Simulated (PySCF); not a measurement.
Isomers of C3H11NO2Si2.

All values: PBE0/pcSseg-1 (PySCF) at GFN2-xTB geometries, gas phase, one conformer each.

(1) Rank by LUMO energy, highest first.
A. `[CH3:1][O:2][SiH2:3][O:4]/[CH:5]=[CH:6]/[SiH2:7][NH2:8]` with C1–O2–Si3–O4 -173°, O2–Si3–O4–C5 -66°, Si3–O4–C5–C6 4°, C5–C6–Si7–N8 5°, C6–Si7–N8–H -67° and 70°
B. `[CH3:1][C:2](=[O:3])[N:4]([CH3:5])[SiH2:6][O:7][SiH3:8]` with C1–C2–N4–C5 0°, C2–N4–Si6–O7 180°, N4–Si6–O7–Si8 180°
C. `[CH2:1]=[N:2][CH2:3][SiH2:4][Si@H:5]([OH:6])[O:7][CH3:8]` with C1–N2–C3–Si4 -109°, N2–C3–Si4–Si5 -37°, C3–Si4–Si5–O6 -12°, Si4–Si5–O6–H 36°, Si4–Si5–O7–C8 172°
D. `[CH3:1][O:2][CH2:3][C:4](=[O:5])[NH:6][SiH2:7][SiH3:8]` with C1–O2–C3–C4 -78°, O2–C3–C4–O5 155°, C3–C4–N6–Si7 -179°, C4–N6–Si7–Si8 1°

(2) Rank by HOMO–LUMO gap, highest first.
A. `[CH3:1][N:2]([SiH3:3])[CH2:4][SiH2:5][O:6][CH:7]=[O:8]` with C1–N2–C4–Si5 -65°, N2–C4–Si5–O6 -49°, C4–Si5–O6–C7 88°, Si5–O6–C7–O8 5°
B. `[CH3:1][C:2](=[O:3])[N:4]([CH3:5])[SiH2:6][O:7][SiH3:8]` with C1–C2–N4–C5 0°, C2–N4–Si6–O7 180°, N4–Si6–O7–Si8 180°
C. `[CH3:1][C:2](=[O:3])[O:4][SiH2:5][CH2:6][NH:7][SiH3:8]` with C1–C2–O4–Si5 180°, C2–O4–Si5–C6 179°, O4–Si5–C6–N7 180°, Si5–C6–N7–Si8 -88°
D. `[CH3:1][O:2][CH2:3][C:4](=[O:5])[NH:6][SiH2:7][SiH3:8]` with C1–O2–C3–C4 -78°, O2–C3–C4–O5 155°, C3–C4–N6–Si7 -179°, C4–N6–Si7–Si8 1°
E. `[CH2:1]=[CH:2][CH2:3][O:4][Si@H:5]([NH2:6])[O:7][SiH3:8]` with C1–C2–C3–O4 4°, C2–C3–O4–Si5 93°, C3–O4–Si5–N6 -41°, O4–Si5–N6–H -26° and -169°, O4–Si5–O7–Si8 57°
F. `[CH3:1][O:2][CH2:3][SiH2:4][N:5]([SiH3:6])[CH:7]=[O:8]` with C1–O2–C3–Si4 -176°, O2–C3–Si4–N5 -175°, C3–Si4–N5–Si6 5°, Si4–N5–C7–O8 0°

(3) Rank by HOMO energy, highest first.
A. `[CH3:1][O:2][Si@@H:3]([SiH3:4])[NH:5][C:6]([CH3:7])=[O:8]` with C1–O2–Si3–Si4 72°, O2–Si3–N5–C6 -148°, Si3–N5–C6–C7 -178°
B. `[CH3:1][C:2](=[O:3])[O:4][SiH2:5][CH2:6][NH:7][SiH3:8]` with C1–C2–O4–Si5 180°, C2–O4–Si5–C6 179°, O4–Si5–C6–N7 180°, Si5–C6–N7–Si8 -88°
C. `[CH3:1][O:2][CH2:3][SiH2:4][N:5]([SiH3:6])[CH:7]=[O:8]` with C1–O2–C3–Si4 -176°, O2–C3–Si4–N5 -175°, C3–Si4–N5–Si6 5°, Si4–N5–C7–O8 0°
D. `[CH3:1][O:2][SiH2:3][O:4]/[CH:5]=[CH:6]\[SiH2:7][NH2:8]` with C1–O2–Si3–O4 -176°, O2–Si3–O4–C5 -58°, Si3–O4–C5–C6 -176°, C5–C6–Si7–N8 173°, C6–Si7–N8–H 47° and -176°
E. `[CH3:1][N:2]([SiH3:3])[CH2:4][SiH2:5][O:6][CH:7]=[O:8]` with C1–N2–C4–Si5 -65°, N2–C4–Si5–O6 -49°, C4–Si5–O6–C7 88°, Si5–O6–C7–O8 5°
F. `[CH3:1][O:2][CH2:3][C:4](=[O:5])[NH:6][SiH2:7][SiH3:8]` with C1–O2–C3–C4 -78°, O2–C3–C4–O5 155°, C3–C4–N6–Si7 -179°, C4–N6–Si7–Si8 1°

Results:

(1) B (0.42 eV), A (0.20 eV), D (-0.07 eV), C (-0.67 eV).

(2) B (7.86 eV), E (7.73 eV), F (7.58 eV), D (7.29 eV), C (6.73 eV), A (6.12 eV).

(3) E (-6.25 eV), B (-6.64 eV), D (-6.89 eV), A (-7.23 eV), F (-7.36 eV), C (-7.53 eV).

All values together:

```tsv
SMILES	μ (D)	HOMO (eV)	LUMO (eV)	lowest IAO charge (e)	highest IAO charge (e)	lowest Hirshfeld charge (e)	highest Hirshfeld charge (e)
CO[SiH2]O/C=C\[SiH2]N	2.06	-6.89	0.21	-0.844 (N)	+1.226 (Si)	-0.325 (N)	+0.456 (Si)
CN(C)C(=O)[SiH2]O[SiH3]	4.75	-7.19	-0.11	-0.881 (O)	+0.951 (Si)	-0.306 (O)	+0.389 (Si)
C=NC[SiH2][Si@H](O)OC	1.78	-7.46	-0.67	-0.819 (O)	+1.103 (Si)	-0.324 (O)	+0.371 (Si)
CN([SiH3])C[SiH2]OC=O	1.74	-6.25	-0.13	-0.571 (O)	+0.940 (Si)	-0.238 (O)	+0.406 (Si)
C=CCO[Si@H](N)O[SiH3]	1.91	-7.52	0.21	-0.890 (O)	+1.403 (Si)	-0.326 (N)	+0.479 (Si)
CC(=O)O[SiH2]CN[SiH3]	1.87	-6.64	0.10	-0.671 (N)	+0.970 (Si)	-0.254 (O)	+0.389 (Si)
CO[SiH2]O/C=C/[SiH2]N	1.97	-7.00	0.20	-0.839 (N)	+1.215 (Si)	-0.316 (N)	+0.449 (Si)
COCC(=O)N[SiH2][SiH3]	3.03	-7.36	-0.07	-0.586 (N)	+0.566 (Si)	-0.237 (O)	+0.295 (Si)
COC[SiH2]N([SiH3])C=O	4.35	-7.53	0.05	-0.716 (N)	+0.906 (Si)	-0.242 (O)	+0.375 (Si)
CC(=O)N(C)[SiH2]O[SiH3]	3.29	-7.44	0.42	-0.903 (O)	+1.111 (Si)	-0.308 (O)	+0.402 (Si)
N[Si@H](C[SiH3])COC=O	1.21	-7.32	0.01	-0.841 (C)	+1.030 (Si)	-0.318 (N)	+0.367 (Si)
CO[Si@@H]([SiH3])NC(C)=O	3.52	-7.23	0.12	-0.640 (O)	+0.974 (Si)	-0.240 (O)	+0.366 (Si)
```

Conformers: `[CH3:1][O:2][SiH2:3][O:4]/[CH:5]=[CH:6]\[SiH2:7][NH2:8]` with C1–O2–Si3–O4 -176°, O2–Si3–O4–C5 -58°, Si3–O4–C5–C6 -176°, C5–C6–Si7–N8 173°, C6–Si7–N8–H 47° and -176°; `[CH3:1][N:2]([CH3:3])[C:4](=[O:5])[SiH2:6][O:7][SiH3:8]` with C1–N2–C4–O5 -1°, N2–C4–Si6–O7 -178°, C4–Si6–O7–Si8 -1°; `[CH2:1]=[N:2][CH2:3][SiH2:4][Si@H:5]([OH:6])[O:7][CH3:8]` with C1–N2–C3–Si4 -109°, N2–C3–Si4–Si5 -37°, C3–Si4–Si5–O6 -12°, Si4–Si5–O6–H 36°, Si4–Si5–O7–C8 172°; `[CH3:1][N:2]([SiH3:3])[CH2:4][SiH2:5][O:6][CH:7]=[O:8]` with C1–N2–C4–Si5 -65°, N2–C4–Si5–O6 -49°, C4–Si5–O6–C7 88°, Si5–O6–C7–O8 5°; `[CH2:1]=[CH:2][CH2:3][O:4][Si@H:5]([NH2:6])[O:7][SiH3:8]` with C1–C2–C3–O4 4°, C2–C3–O4–Si5 93°, C3–O4–Si5–N6 -41°, O4–Si5–N6–H -26° and -169°, O4–Si5–O7–Si8 57°; `[CH3:1][C:2](=[O:3])[O:4][SiH2:5][CH2:6][NH:7][SiH3:8]` with C1–C2–O4–Si5 180°, C2–O4–Si5–C6 179°, O4–Si5–C6–N7 180°, Si5–C6–N7–Si8 -88°; `[CH3:1][O:2][SiH2:3][O:4]/[CH:5]=[CH:6]/[SiH2:7][NH2:8]` with C1–O2–Si3–O4 -173°, O2–Si3–O4–C5 -66°, Si3–O4–C5–C6 4°, C5–C6–Si7–N8 5°, C6–Si7–N8–H -67° and 70°; `[CH3:1][O:2][CH2:3][C:4](=[O:5])[NH:6][SiH2:7][SiH3:8]` with C1–O2–C3–C4 -78°, O2–C3–C4–O5 155°, C3–C4–N6–Si7 -179°, C4–N6–Si7–Si8 1°; `[CH3:1][O:2][CH2:3][SiH2:4][N:5]([SiH3:6])[CH:7]=[O:8]` with C1–O2–C3–Si4 -176°, O2–C3–Si4–N5 -175°, C3–Si4–N5–Si6 5°, Si4–N5–C7–O8 0°; `[CH3:1][C:2](=[O:3])[N:4]([CH3:5])[SiH2:6][O:7][SiH3:8]` with C1–C2–N4–C5 0°, C2–N4–Si6–O7 180°, N4–Si6–O7–Si8 180°; `[NH2:1][Si@H:2]([CH2:3][SiH3:4])[CH2:5][O:6][CH:7]=[O:8]` with H–N1–Si2–C3 175° and -50°, N1–Si2–C3–Si4 59°, N1–Si2–C5–O6 -105°, Si2–C5–O6–C7 44°, C5–O6–C7–O8 -2°; `[CH3:1][O:2][Si@@H:3]([SiH3:4])[NH:5][C:6]([CH3:7])=[O:8]` with C1–O2–Si3–Si4 72°, O2–Si3–N5–C6 -148°, Si3–N5–C6–C7 -178°.

Cost: 12 timed runs behind this (PBE0/pcSseg-1 NMR shielding; inputs of 19 atoms) needed 37 s to 1.8 min of wall time each (median 64 s), on one thread of various Arm Neoverse and Intel Xeon processors. The hosts were shared with other jobs, which can slow a run.
